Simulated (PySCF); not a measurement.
C7H10F (doublet state).
Structure used (GFN2-xTB), in Å, numbered top down from 1:
```
atom  x, y, z in Å
C1     2.5389    0.1111    0.3453
C2     1.1826   -0.0114    0.1608
C3     0.5935   -1.2197   -0.1583
C4    -0.8616   -1.4163   -0.3929
C5    -1.6950   -0.2366    0.0992
C6    -1.0295    1.0560   -0.3483
F7    -1.8361    2.1348   -0.0226
C8     0.3213    1.2176    0.3331
H9     2.9869    1.0567    0.5883
H10    3.1924   -0.7371    0.2556
H11    1.2254   -2.0859   -0.2869
H12   -1.1944   -2.3386    0.0930
H13   -1.0292   -1.5589   -1.4694
H14   -2.7112   -0.2895   -0.2943
H15   -1.7510   -0.2429    1.1894
H16   -0.9265    1.0813   -1.4412
H17    0.8366    2.0948   -0.0621
H18    0.1481    1.3909    1.3997
```

The hyperfine couplings belong to this conformer and change with its torsions.

The species is `C=C1[CH]CC[C@@H](F)C1` [radical].

Method: UKS B3LYP, pcH-1 on C F H, non-relativistic, mean-field spin-orbit, GIAO (PySCF). Isolated species at its GFN2-xTB geometry (one conformer only). The geometry wasn't refined by DFT: couplings that depend on bond lengths, twists or pyramidal angles can differ widely from those at the functional's own minimum. The SCF solution wasn't tested for stability. ⟨S²⟩ is 0.776 where a pure state has 0.75.

Where do the isotropic ENDOR lines of C3, C1, C2, C4, H13, H12, H9, H10, H11 and H18 fall at 3348.0 mT, to first order?

For S = 1/2 in fast tumbling each set of equivalent nuclei gives two lines, ν± = |νn ± a/2| to first order, with νn = g_N μN B/h and μN/h = 7.62259 MHz/T.

```
nuclei  isotope     g_N  νn (MHz)  a_iso (MHz)  lower line (MHz)  upper line (MHz)
    C3      13C  1.4048     35.85        55.54              8.08             63.62
    C1      13C  1.4048     35.85        55.05              8.33             63.38
    C2      13C  1.4048     35.85       -48.55             11.57             60.13
    C4      13C  1.4048     35.85       -21.83             24.94             46.77
   H13       1H  5.5857    142.55        89.21             97.95            187.15
   H12       1H  5.5857    142.55        51.40            116.85            168.25
    H9       1H  5.5857    142.55       -42.35            121.37            163.73
   H10       1H  5.5857    142.55       -40.22            122.44            162.66
   H11       1H  5.5857    142.55       -38.49            123.30            161.79
   H18       1H  5.5857    142.55       -20.25            132.43            152.67
```

The rows for 13C, of low natural abundance, apply to labelled samples.

Which pairs are centred on the nuclear Larmor frequency, and which on half the coupling?

Centred on νn, since |a| < 2νn: C3, C1, C2, C4, H13, H12, H9, H10, H11 and H18. No pair has |a| > 2νn.

At what field would the lower line of C4 fall to zero frequency?

Where νn = |a|/2, that is B = 10.92 MHz/(1.4048 × 7.62259 MHz/T) = 1020 mT, as far as first order holds there.

Couplings of abundant isotopes left out: H17 (-9.2 MHz), F7 (2.7 MHz), H16 (1.6 MHz), H14 (-1.1 MHz) and H15 (-1.0 MHz).

The Mulliken spin populations are largest on C1 (+0.69), C3 (+0.64) and C2 (-0.26). The angles at C1 add up to 360.0°, so it is planar; its axial dipolar tensor and the negative couplings of its protons fit spin in a p orbital normal to that plane.

Time: 72 s (with the writing of density and orbital grids); peak memory 0.97 GiB. Hardware: one thread, Arm Neoverse V2 (aarch64), shared host with 96 logical CPUs at a one-minute load of 53.
